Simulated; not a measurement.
## Molecular dynamics of ClH$_{6}$N$_{3}$Si

Input file:

```yaml
crystal:
  periodic: [false, false, false]
  atoms:
    - { symbol: Si, position_ang: [0.009787, -0.007194, -0.245844] }
    - { symbol: Cl, position_ang: [0.14331, -0.104756, 1.899409] }
    - { symbol: "N", position_ang: [1.600053, -0.120519, -0.922401] }
    - { symbol: H, position_ang: [2.278936, -0.670783, -0.359159] }
    - { symbol: H, position_ang: [2.036169, 0.805174, -1.104711] }
    - { symbol: "N", position_ang: [-0.713943, 1.497377, -0.706218] }
    - { symbol: H, position_ang: [-1.743294, 1.435633, -0.836604] }
    - { symbol: H, position_ang: [-0.537169, 2.287597, -0.054062] }
    - { symbol: "N", position_ang: [-0.963572, -1.321335, -0.817357] }
    - { symbol: H, position_ang: [-1.6972, -1.642835, -0.154264] }
    - { symbol: H, position_ang: [-0.407277, -2.158358, -1.082888] }
basis:
  gaussian: { orbitals: STO-3G }
hamiltonian:
  xc: pbe0
  dispersion: d4
md:
  timestep: 0.5
  n_steps: 500
  ensemble: nvt_langevin
  temperature: 700.0
  initial_velocities: maxwell_boltzmann
  seed: 964616
  friction: 0.001
```

Command:

```bash
$ dft run input.yaml --threads 1 --pin off --max-ram 2048MiB --backend cpu --events-out ev --progress --plain --runs-dir out
```

It starts from a relaxed structure.

Output, in part (step lines, the closing report, with atoms numbered from 0):

```
md step     0: t =     0.00 fs  T =   636.4 K  F+E_penalty+E_count = -24672.34186064 eV  E_kin = 0.904820 eV  (21 SCF iters)
[... lines left out ...]
Total energy: -24671.75052962 eV, -906.6701088503 hartree
Atom 0 at     0.195246    -0.111148    -0.229376 Å, force     1.684988     3.613944    -1.123796 eV/Å
Atom 1 at    -0.344496     0.031092     1.758654 Å, force    -0.340152    -0.521787     1.381330 eV/Å
Atom 2 at     1.486319     1.176705    -0.260933 Å, force    -0.903167    -0.937433    -0.263027 eV/Å
Atom 3 at     2.413801     0.918889     0.137831 Å, force    -0.195652    -0.489785     0.285628 eV/Å
Atom 4 at     1.741559     1.558670    -1.194880 Å, force    -0.384201    -0.167963    -0.384315 eV/Å
Atom 5 at    -1.098093     0.530572    -1.173001 Å, force    -0.507966    -0.220461    -0.558638 eV/Å
Atom 6 at    -2.032581     0.171560    -0.904598 Å, force     0.023976    -0.077001    -0.170505 eV/Å
Atom 7 at    -1.224808     1.539685    -1.413698 Å, force     0.653183    -0.495624     0.457605 eV/Å
Atom 8 at     0.644639    -1.744975    -0.480812 Å, force    -0.489791    -1.084736     1.449732 eV/Å
Atom 9 at     0.472544    -2.239956    -1.367604 Å, force    -0.129508     0.282543    -0.571064 eV/Å
Atom 10 at     0.186148    -2.329381     0.268719 Å, force     0.588290     0.098300    -0.502949 eV/Å
Dipole moment:    -0.065195    -0.279244    -0.708347 e Å
```

The steps, from the saved trajectory:

```json
{"time (fs)": "0", "T (K)": "636", "potential energy less start (eV)": "0.000"}
{"time (fs)": "8", "T (K)": "330", "potential energy less start (eV)": "0.394"}
{"time (fs)": "16", "T (K)": "366", "potential energy less start (eV)": "0.327"}
{"time (fs)": "24", "T (K)": "183", "potential energy less start (eV)": "0.548"}
{"time (fs)": "32", "T (K)": "318", "potential energy less start (eV)": "0.355"}
{"time (fs)": "40", "T (K)": "290", "potential energy less start (eV)": "0.453"}
{"time (fs)": "48", "T (K)": "328", "potential energy less start (eV)": "0.405"}
{"time (fs)": "56", "T (K)": "382", "potential energy less start (eV)": "0.348"}
{"time (fs)": "64", "T (K)": "289", "potential energy less start (eV)": "0.480"}
{"time (fs)": "72", "T (K)": "415", "potential energy less start (eV)": "0.339"}
{"time (fs)": "80", "T (K)": "258", "potential energy less start (eV)": "0.560"}
{"time (fs)": "88", "T (K)": "295", "potential energy less start (eV)": "0.490"}
{"time (fs)": "96", "T (K)": "270", "potential energy less start (eV)": "0.499"}
{"time (fs)": "104", "T (K)": "385", "potential energy less start (eV)": "0.349"}
{"time (fs)": "112", "T (K)": "370", "potential energy less start (eV)": "0.398"}
{"time (fs)": "120", "T (K)": "407", "potential energy less start (eV)": "0.366"}
{"time (fs)": "128", "T (K)": "327", "potential energy less start (eV)": "0.475"}
{"time (fs)": "136", "T (K)": "354", "potential energy less start (eV)": "0.486"}
{"time (fs)": "144", "T (K)": "356", "potential energy less start (eV)": "0.510"}
{"time (fs)": "152", "T (K)": "470", "potential energy less start (eV)": "0.425"}
{"time (fs)": "160", "T (K)": "406", "potential energy less start (eV)": "0.479"}
{"time (fs)": "168", "T (K)": "414", "potential energy less start (eV)": "0.499"}
{"time (fs)": "176", "T (K)": "371", "potential energy less start (eV)": "0.536"}
{"time (fs)": "184", "T (K)": "396", "potential energy less start (eV)": "0.508"}
{"time (fs)": "192", "T (K)": "420", "potential energy less start (eV)": "0.468"}
{"time (fs)": "200", "T (K)": "509", "potential energy less start (eV)": "0.349"}
{"time (fs)": "208", "T (K)": "422", "potential energy less start (eV)": "0.450"}
{"time (fs)": "216", "T (K)": "513", "potential energy less start (eV)": "0.354"}
{"time (fs)": "224", "T (K)": "515", "potential energy less start (eV)": "0.353"}
{"time (fs)": "232", "T (K)": "434", "potential energy less start (eV)": "0.501"}
{"time (fs)": "240", "T (K)": "325", "potential energy less start (eV)": "0.604"}
{"time (fs)": "248", "T (K)": "292", "potential energy less start (eV)": "0.676"}
```

All steps were run. The mean temperature of the second half is 42 % below the set value. A run of 0.25 ps of so small a system gives no equilibrium averages. Limits of this set-up: minimal basis.

The same pairs are bonded in the first frame and the last. Pairs count as bonded within 1.25 times the sum of covalent radii (0.12 Å more for H–H).

Last frame:

```xyz
11
Properties=species:S:1:pos:R:3
Si 0.195 -0.111 -0.229
Cl -0.344 0.031 1.759
N 1.486 1.177 -0.261
H 2.414 0.919 0.138
H 1.742 1.559 -1.195
N -1.098 0.531 -1.173
H -2.033 0.172 -0.905
H -1.225 1.540 -1.414
N 0.645 -1.745 -0.481
H 0.472 -2.240 -1.368
H 0.186 -2.329 0.269
```

Run time: 21 min on 1 thread of Arm Neoverse V1, on a shared host, peak memory 0.11 GiB.
